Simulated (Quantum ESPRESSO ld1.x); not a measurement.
The numbers below are computed, except where a source is named.
Tb3+, configuration [Xe] 4f6 6p2 (not the ground configuration). Level of theory: scalar-relativistic Kohn-Sham, LDA (Slater exchange, Perdew-Wang correlation), spin-polarised, spherical densities, point nucleus; open shells are filled with parallel spins first (ld1.x of Quantum ESPRESSO 7.5).

Unscreened Slater integrals over Kohn-Sham orbitals (cm^-1). They are taken over the spin-up orbitals.

integral,value
"F0(6p,6p)",61072
"F2(6p,6p)",33802
"F0(6p,4f)",80306
"F2(6p,4f)",12216
"G2(6p,4f)",3209.3
"G4(6p,4f)",2983.0
"F0(6p,5p)",75542
"F2(6p,5p)",21827
"G0(6p,5p)",4260.4
"G2(6p,5p)",5911.5
"F0(6p,5s)",76742
"G1(6p,5s)",6876.3
"F0(4f,4f)",272190
"F2(4f,4f)",131960
"F4(4f,4f)",83317
"F6(4f,4f)",60090
"F0(4f,5p)",169730
"F2(4f,5p)",58086
"G2(4f,5p)",26794
"G4(4f,5p)",21624
"F0(4f,5s)",187270
"G3(4f,5s)",31924
"F0(5p,5p)",140650
"F2(5p,5p)",76157
"F0(5p,5s)",148880
"G1(5p,5s)",100400
"F0(5s,5s)",159270

Derived for the open shells (J is the average intra-shell exchange parameter used in DFT+U). 4f: F4/F2 = 0.631, F6/F2 = 0.455, J = (286 F2 + 195 F4 + 250 F6)/6435 = 10720 cm^-1. 6p: J = F2/5 = 6760 cm^-1.

Cost: the run behind this took 2.1 s (wall time) on one thread (processor not recorded).
